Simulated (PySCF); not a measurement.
Someone meant to run CCSD/STO-3G (PySCF) on C4H10O, charge +1, doublet, geometry from GFN2-xTB (a state made from the parent by changing its charge; the spin is typed, not shown lowest).

The PySCF input:
```python
from pyscf import gto, scf, cc

mol = gto.Mole()
mol.atom = '''
    C     2.40383578    0.23128589    0.02104572
    C     0.99932557    0.78655491    0.14002323
    O     0.05153369   -0.16931873   -0.17274142
    C    -1.17772207   -0.20041657    0.45796359
    C    -2.26720493   -0.68019929   -0.47903368
    H     2.57443051   -0.49999618    0.81328356
    H     2.54801622   -0.28661578   -0.92641979
    H     3.13315995    1.03104275    0.10402418
    H     0.80119043    1.27136125    1.10969490
    H     0.91407307    1.59500987   -0.61973010
    H    -1.41737427    0.75316825    0.95575942
    H    -1.10938635   -0.95328986    1.27442215
    H    -3.18553412   -0.85896250    0.07153458
    H    -1.97530461   -1.59508166   -0.99331520
    H    -2.44494642    0.07456413   -1.24731551
'''
mol.basis = 'sto-3g'
mol.spin = 1
mol.verbose = 4
mol.build()

mf = scf.UHF(mol)
mf.kernel()

mycc = cc.CCSD(mf)
mycc.kernel()
print('E(CCSD) = %.10f' % mycc.e_tot)
mf.analyze()
```

The log (banner, timings and long lists left out):

```
Traceback (most recent call last):
  File "input.py", line 24, in <module>
  File "site-packages/pyscf/gto/mole.py", line 2604, in build
  File "site-packages/pyscf/gto/mole.py", line 2392, in nelec
RuntimeError: Electron number 42 and spin 1 are not consistent
Note mol.spin = 2S = Nalpha - Nbeta, not 2S+1
```

### Question
Find the mistake and give the fix.

### Answer
The charge was left out. The program stops before any SCF cycle: `RuntimeError: Electron number 42 and spin 1 are not consistent`. Mend: charge=1.
```diff
 mol.basis = 'sto-3g'
+mol.charge = 1
 mol.spin = 1
```
The mended run converges to -229.38023 Eh.
